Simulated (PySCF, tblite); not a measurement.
Isomers of C6H13ClOSi, one GFN2-xTB conformer each. Single-point energies are computed at PBE0/pcSseg-1 (PySCF, gas phase, no added dispersion term), electronic only.

```tsv
SMILES	GFN2-xTB relative energy (kcal/mol)
CC[C@@H]1[C@H](C)CO[Si@H]1Cl	0.0
C[C@@H]1C[C@H](Cl)COC[SiH2]1	68.8
CC(C)[C@H](C=O)C[SiH2]Cl	42.6
C=C[SiH2][C@@](C)(Cl)COC	94.0
C=CC[Si@@H](Cl)[C@H](C)OC	68.2
C[C@@H]1CCOC[Si@@H](Cl)C1	39.9
CC[C@@H]1C[C@]1(Cl)CO[SiH3]	38.8
```

Conformers: `[CH3:1][CH2:2][C@@H:3]1[C@H:4]([CH3:5])[CH2:6][O:7][Si@H:8]1[Cl:9]` with C1–C2–C3–C4 -173°, C2–C3–C4–C5 -45°, C3–C4–C6–O7 39°, C4–C6–O7–Si8 -21°, C6–O7–Si8–Cl9 -122°; `[CH3:1][C@@H:2]1[CH2:3][C@H:4]([Cl:5])[CH2:6][O:7][CH2:8][SiH2:9]1` with C1–C2–C3–C4 162°, C2–C3–C4–Cl5 -173°, C3–C4–C6–O7 -82°, C4–C6–O7–C8 105°; `[CH3:1][CH:2]([CH3:3])[C@H:4]([CH:5]=[O:6])[CH2:7][SiH2:8][Cl:9]` with C1–C2–C4–C5 -170°, C2–C4–C5–O6 -147°, C2–C4–C7–Si8 176°, C4–C7–Si8–Cl9 34°; `[CH2:1]=[CH:2][SiH2:3][C@@:4]([CH3:5])([Cl:6])[CH2:7][O:8][CH3:9]` with C1–C2–Si3–C4 -128°, C2–Si3–C4–C5 172°, Si3–C4–C7–O8 40°, C4–C7–O8–C9 -168°; `[CH2:1]=[CH:2][CH2:3][Si@@H:4]([Cl:5])[C@H:6]([CH3:7])[O:8][CH3:9]` with C1–C2–C3–Si4 104°, C2–C3–Si4–Cl5 59°, C3–Si4–C6–C7 179°, Si4–C6–O8–C9 -167°; `[CH3:1][C@@H:2]1[CH2:3][CH2:4][O:5][CH2:6][Si@@H:7]([Cl:8])[CH2:9]1` with C1–C2–C3–C4 173°, C2–C3–C4–O5 81°, C3–C4–O5–C6 -105°, C4–O5–C6–Si7 63°; `[CH3:1][CH2:2][C@@H:3]1[CH2:4][C@:5]1([Cl:6])[CH2:7][O:8][SiH3:9]` with C1–C2–C3–C4 -89°, C4–C5–C7–O8 -139°, C5–C7–O8–Si9 -175°.

Q: What does PBE0/pcSseg-1 give for the same structures?

A: 
```tsv
SMILES	PBE0/pcSseg-1 E (Eh)	PBE0/pcSseg-1 (kcal/mol)	GFN2-xTB (kcal/mol)	point group
CC[C@@H]1[C@H](C)CO[Si@H]1Cl	-1060.76580	0.0	0.0	C1
C[C@@H]1CCOC[Si@@H](Cl)C1	-1060.72137	27.9	39.9	C1
CC(C)[C@H](C=O)C[SiH2]Cl	-1060.71696	30.6	42.6	C1
C=CC[Si@@H](Cl)[C@H](C)OC	-1060.68907	48.1	68.2	C1
CC[C@@H]1C[C@]1(Cl)CO[SiH3]	-1060.66078	65.9	38.8	C1
C[C@@H]1C[C@H](Cl)COC[SiH2]1	-1060.65996	66.4	68.8	C1
C=C[SiH2][C@@](C)(Cl)COC	-1060.63065	84.8	94.0	C1
```

Both levels put the same isomer lowest; measured from each level's own lowest isomer, the values differ by up to 27.1 kcal/mol (CC[C@@H]1C[C@]1(Cl)CO[SiH3]: 38.8 against 65.9). As drawn, the lowest has an Si–O bond, which the highest lacks; the highest has a C=C bond outside aromatic rings, which the lowest lacks. Neighbours under 2.5 kcal/mol apart (CC[C@@H]1C[C@]1(Cl)CO[SiH3] and C[C@@H]1C[C@H](Cl)COC[SiH2]1) can change places with a better method, another conformer or zero-point energy.

Q: Which frontier levels, dipoles and rotational constants go with these structures?

A: 
```tsv
SMILES	HOMO (eV, PBE0/pcSseg-1)	LUMO (eV)	dipole (D)	A, B, C (MHz)
CC[C@@H]1[C@H](C)CO[Si@H]1Cl	-7.90	0.72	2.88	1407, 1043, 669.0
C[C@@H]1CCOC[Si@@H](Cl)C1	-6.97	0.77	1.00	1372, 979.4, 712.2
CC(C)[C@H](C=O)C[SiH2]Cl	-7.70	-1.04	3.95	1984, 660.4, 618.7
C=CC[Si@@H](Cl)[C@H](C)OC	-7.11	0.23	2.29	1411, 728.1, 513.1
CC[C@@H]1C[C@]1(Cl)CO[SiH3]	-7.60	0.33	2.35	1221, 799.7, 540.2
C[C@@H]1C[C@H](Cl)COC[SiH2]1	-7.20	0.46	2.18	1574, 837.4, 588.0
C=C[SiH2][C@@](C)(Cl)COC	-7.58	-0.30	2.69	1347, 929.0, 721.9
```

Q: What happens when harmonic zero-point energies from GFN2-xTB frequencies are added?

A: 
| SMILES | ZPE (kcal/mol) | electronic (kcal/mol) | with ZPE (kcal/mol) |
| --- | --- | --- | --- |
| CC[C@@H]1[C@H](C)CO[Si@H]1Cl | 114.0 | 0.0 | 0.0 |
| C[C@@H]1CCOC[Si@@H](Cl)C1 | 113.2 | 27.9 | 27.1 |
| CC(C)[C@H](C=O)C[SiH2]Cl | 110.2 | 30.6 | 26.8 |
| C=CC[Si@@H](Cl)[C@H](C)OC | 109.8 | 48.1 | 43.9 |
| CC[C@@H]1C[C@]1(Cl)CO[SiH3] | 108.6 | 65.9 | 60.6 |
| C[C@@H]1C[C@H](Cl)COC[SiH2]1 | 111.1 | 66.4 | 63.6 |
| C=C[SiH2][C@@](C)(Cl)COC | 108.0 | 84.8 | 78.9 |

The zero-point energies span 6.0 kcal/mol. The lowest isomer stays, but the order above it changes.

Wall time of the runs with 22 atoms in the input: PBE0/pcSseg-1 NMR shielding in PySCF (7 runs), 52 s to 2 min each. They ran on one thread of various Arm Neoverse processors. The times give a sense of scale. The hosts were shared with other jobs.
